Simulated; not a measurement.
All-electron atom: Zn4+ in [Ne] 3s1 3p6 3d8 4s1 (not the ground configuration). Method: scalar-relativistic Kohn-Sham, PBE, spin-unpolarised, spherical densities, point nucleus; computed with a radial shooting solver on a logarithmic mesh with Libxc functionals.

Unscreened Slater integrals over Kohn-Sham orbitals (eV). Empty in this configuration: 4p.

\begin{tabular}{lr}
integral & value \\ \hline
F0(4s,4s) & 13.591 \\
F0(4s,3d) & 17.059 \\
G2(4s,3d) & 1.7772 \\
F0(4s,3p) & 17.216 \\
G1(4s,3p) & 1.3243 \\
F0(4s,3s) & 17.274 \\
G0(4s,3s) & 0.97120 \\
F0(4s,4p) & 12.775 \\
G1(4s,4p) & 8.6502 \\
F0(3d,3d) & 33.717 \\
F2(3d,3d) & 16.053 \\
F4(3d,3d) & 10.080 \\
F0(3d,3p) & 34.564 \\
F2(3d,3p) & 16.613 \\
G1(3d,3p) & 20.287 \\
G3(3d,3p) & 12.504 \\
F0(3d,3s) & 35.058 \\
G2(3d,3s) & 15.514 \\
F0(3d,4p) & 15.465 \\
F2(3d,4p) & 3.7605 \\
G1(3d,4p) & 1.3805 \\
G3(3d,4p) & 1.2719 \\
F0(3p,3p) & 35.749 \\
F2(3p,3p) & 17.948 \\
F0(3p,3s) & 36.245 \\
G1(3p,3s) & 24.023 \\
F0(3p,4p) & 15.589 \\
F2(3p,4p) & 3.5054 \\
G0(3p,4p) & 0.92399 \\
G2(3p,4p) & 1.0852 \\
F0(3s,3s) & 36.793 \\
F0(3s,4p) & 15.632 \\
G1(3s,4p) & 1.0451 \\
F0(4p,4p) & 12.115 \\
F2(4p,4p) & 6.4743 \\
\end{tabular}

Derived for the open shells (J is the average intra-shell exchange parameter used in DFT+U). 3d: Racah B = F2/49 - 5 F4/441 = 0.2133 eV, C = 35 F4/441 = 0.8000 eV, C/B = 3.75, F4/F2 = 0.628, J = (F2 + F4)/14 = 1.867 eV.

Time and hardware: the calculation behind this took 0.1 s on one thread (processor not recorded).
